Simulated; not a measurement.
The numbers below are computed, except where a source is named.
Np8+, 85 electrons, occupied as [Hg] 5f1 6p4.

Level of theory: scalar-relativistic Kohn-Sham, PBE, spin-polarised, spherical densities, finite nucleus; open shells are filled with parallel spins first (spin-orbit coupling, left out, can overturn this in heavy ions); Fermi nuclear charge, rms radius 5.7436 fm (a radial shooting solver on a logarithmic mesh with Libxc functionals).

Energy parts (hartree):
part                       energy
total                 -28734.0414
kinetic                33902.1007
electron-nucleus      -72486.2418
Hartree                10327.0271
exchange-correlation    -476.9275

Orbitals (lengths in bohr, moments of r in powers of bohr; r(max) is where P^2 peaks; r(90%) holds 90 % of the orbital's charge):
orbital  occ.  eigenvalue (hartree)       <r^4>  r(90%)      <r>    r(max)
1s up       1             -4378.157   1.851e-07  0.0249  0.01344  0.007973
1s down     1             -4378.153   1.851e-07  0.0249  0.01344  0.007973
2s up       1             -825.4743  0.00002521  0.0882  0.05640   0.04752
2s down     1             -825.4721  0.00002521  0.0882  0.05640   0.04752
2p up       3             -684.4325  0.00002317  0.0862  0.05269   0.04071
2p down     3             -684.4290  0.00002317  0.0862  0.05269   0.04071
3s up       1             -212.3033   0.0008880   0.214   0.1455    0.1346
3s down     1             -212.2957   0.0008880   0.214   0.1455    0.1346
3p up       3             -173.2303    0.001067   0.224   0.1500    0.1376
3p down     3             -173.2222    0.001067   0.224   0.1500    0.1375
3d up       5             -139.7691   0.0008247   0.211   0.1365    0.1125
3d down     5             -139.7622   0.0008246   0.211   0.1365    0.1125
4s up       1             -57.52534     0.01783   0.450   0.3147    0.2994
4s down     1             -57.51784     0.01783   0.450   0.3147    0.2994
4p up       3             -44.75442     0.02486   0.490   0.3393    0.3204
4p down     3             -44.74724     0.02485   0.490   0.3393    0.3204
4d up       5             -32.05808     0.03113   0.520   0.3518    0.3233
4d down     5             -32.05019     0.03111   0.520   0.3518    0.3234
4f up       7             -18.67946     0.03514   0.537   0.3470    0.2802
4f down     7             -18.66959     0.03508   0.537   0.3469    0.2803
5s up       1             -15.99888      0.3127   0.917   0.6511    0.6200
5s down     1             -15.97142      0.3117   0.917   0.6507    0.6199
5p up       3             -12.00140      0.5078    1.04   0.7308    0.6883
5p down     3             -11.96882      0.5042    1.04   0.7299    0.6881
5d up       5              -7.80584      0.9680    1.22   0.8460    0.7735
5d down     5              -7.76254      0.9521    1.22   0.8431    0.7727
5f up       1              -3.88727       3.495    1.70    1.128    0.9587
5f down     0              -3.81642       3.418    1.69    1.119    0.9512
6s up       1              -5.45698       5.351    1.86    1.336     1.273
6s down     1              -5.35952       5.348    1.86    1.334     1.267
6p up       3              -4.29790       9.484    2.15    1.540     1.463
6p down     1              -4.19719       9.678    2.17    1.545     1.461

The highest occupied level is 5f up at -105.78 eV. Spin moment in Bohr magnetons: 3. For comparison, the ionisation energy in NIST's Atomic Spectra Database is 121 eV (theoretical). In exact Kohn-Sham theory the highest level is minus the ionisation energy; the functional's error, spin-orbit coupling or QED terms that a run lacks, the filling of open shells and the uncertainty of a tabulated value can all part the two. The electron density at the nucleus is 7.467e+06 e/bohr^3 (large components only). Summed over all electrons, <r^2> = 33.41 bohr^2, which gives a Langevin (diamagnetic) susceptibility term of -26.5 x 10^-6 cm^3/mol.

Time and hardware: the calculation behind this took 0.26 s on one thread (processor not recorded).
